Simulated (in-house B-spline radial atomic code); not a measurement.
Successive ionisation energies of americium; each step leads to the configuration of the next row (after the last: bare). Dirac energy differences include first-order Breit, QED and recoil terms. NIST's values go from ground level to ground level; the uncertainty of those that are theory runs from under 0.1 % in few-electron ions to several per cent in heavy many-electron ones. Computed with an all-electron radial atomic-structure program (B-spline basis): Dirac-Hartree-Fock, average of the configuration, finite nuclei.

```csv
ion,configuration,ionisation energy (eV),tabulated value (eV),tabulated kind,computed minus tabulated (eV),highest orbital,largest mean radius (bohr)
Am73+,[Ar] 3d4,9237.3,9380,tabulated theory,-143,3d5/2,0.14194
Am74+,[Ar] 3d3,9426.8,9560,tabulated theory,-133,3d5/2,0.14131
Am75+,[Ar] 3d2,9618.0,9770,tabulated theory,-152,3d5/2,0.14069
Am76+,[Ar] 3d1,9810.8,9960,tabulated theory,-149,3d5/2,0.14008
Am77+,[Ne] 3s2 3p6,10890.3,10490,tabulated theory,400,3p3/2,0.13946
Am78+,[Ne] 3s2 3p5,11064.1,10650,tabulated theory,414,3p3/2,0.13886
Am79+,[Ne] 3s2 3p4,11239.0,10830,tabulated theory,409,3p3/2,0.1383
Am80+,[Ne] 3s2 3p3,11414.9,11000,tabulated theory,415,3p3/2,0.13775
Am81+,[Ne] 3s2 3p2,11591.9,12400,tabulated theory,-808,3p3/2,0.1372
Am82+,[Ne] 3s2 3p1,11769.9,12600,tabulated theory,-830,3p3/2,0.13665
Am83+,[Ne] 3s2,13002.3,13000,tabulated theory,2,3s1/2,0.13036
Am84+,[Ne] 3s1,13190.2,13190,tabulated theory,0,3s1/2,0.12992
Am85+,[He] 2s2 2p6,28636.9,27110,tabulated theory,1527,2p3/2,0.053032
Am86+,[He] 2s2 2p5,29119.5,27550,tabulated theory,1570,2p3/2,0.052844
Am87+,[He] 2s2 2p4,29606.0,28040,tabulated theory,1566,2p3/2,0.052658
Am88+,[He] 2s2 2p3,30096.5,28500,tabulated theory,1596,2p3/2,0.052472
Am89+,[He] 2s2 2p2,30590.7,33700,tabulated theory,-3109,2p3/2,0.052287
Am90+,[He] 2s2 2p1,31088.9,34300,tabulated theory,-3211,2p3/2,0.052102
Am91+,[He] 2s2,35060.6,35100,tabulated theory,-39,2s1/2,0.051919
Am92+,[He] 2s1,35546.9,35549.4,tabulated theory,-2,2s1/2,0.051726
Am93+,1s2,139760.4,139769.5,tabulated theory,-9,1s1/2,0.012949
Am94+,1s1,142151.7,142153.5,tabulated theory,-2,1s1/2,0.012881
```

**Question.** Where is the largest jump?

**Answer.** From Am92+ to Am93+, by a factor of 3.93 (35547 to 139760 eV); the highest orbital goes from 2s1/2 to 1s1/2.

Where a p, d or f electron is removed, the computed value is a mean over both j, so part of the spin-orbit splitting enters the gap to the tabulated one, beside averaging over terms, missing correlation and the tabulated value's own uncertainty.

Time and hardware: 22 timed runs behind this took 0.1 to 0.89 s of wall time each (median 0.39 s), on one thread (processor not recorded).
